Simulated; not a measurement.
The numbers below are computed, except where a source is named.
The francium ion Fr60+, configuration [Ar] 3d9 (the NIST ground configuration). Code: a radial shooting solver on a logarithmic mesh with Libxc functionals. Model: non-relativistic Kohn-Sham, PBE, spin-polarised, spherical densities, point nucleus; open shells are filled with parallel spins first (spin-orbit coupling, left out, can overturn this in heavy ions); relativity is left out, which matters for an element this heavy.

Radial electron density D(r) = 4 pi r^2 rho(r):

r (bohr)   D(r) (e/bohr)   spin D(r)
0.0005785          1.795  -0.0000144
0.000647           2.219  -0.0000178
0.0007179          2.698  -0.0000216
0.000803           3.326  -0.0000266
0.0008982          4.093  -0.0000327
0.0009966          4.954  -0.0000396
0.001115           6.071  -0.0000486
0.001247           7.423  -0.0000594
0.001384           8.925  -0.0000713
0.001547           10.85  -0.0000867
0.001731           13.15   -0.000105
0.001921           15.67   -0.000125
0.002148           18.84   -0.000150
0.002403           22.55   -0.000180
0.002666           26.52   -0.000211
0.002982           31.41   -0.000250
0.003336           36.96   -0.000293
0.003701           42.71   -0.000338
0.00414            49.53   -0.000390
0.00463            56.93   -0.000444
0.005138           64.22   -0.000494
0.005747           72.36   -0.000544
0.006428           80.55   -0.000580
0.007132           87.95   -0.000591
0.007978           95.35   -0.000554
0.008923           101.8   -0.000426
0.009901           106.5   -0.000165
0.01107            110.1    0.000388
0.01239            111.7     0.00143
0.01374            111.6     0.00317
0.01537            109.9     0.00645
0.0172             107.2      0.0122
0.01908            104.5      0.0214
0.02134            102.4      0.0379
0.02387            102.2      0.0656
0.02649            104.6       0.107
0.02963            110.4       0.178
0.03314            119.3       0.290
0.03677            129.3       0.447
0.04113            140.1       0.695
0.046              148.6        1.05
0.05104            152.6        1.50
0.05709            151.3        2.14
0.06386            144.6        2.95
0.07085            135.1        3.83
0.07925            124.6        4.87
0.08864            117.2        5.91
0.09836            115.2        6.75
0.11               118.0        7.37
0.1231             123.0        7.56
0.1365             125.2        7.27
0.1527             120.7        6.47
0.1708             107.1        5.29
0.1895             87.48        4.03
0.212              62.92        2.72
0.2371             39.79        1.63
0.2631             22.90       0.904
0.2943             10.87       0.416
0.3292             4.349       0.164
0.3653             1.567      0.0585
0.4086            0.4263      0.0159
0.457            0.09182     0.00348
0.5071           0.01751    0.000676
0.5672          0.002230   0.0000886

D(r) has 3 maxima, at r = 0.0129, 0.0527, 0.135 bohr, and minima at 0.0228, 0.0976 bohr, inside which lie 1.95, 11.73 electrons.

The calculation behind this took 0.1 s of wall time on one thread (processor not recorded).
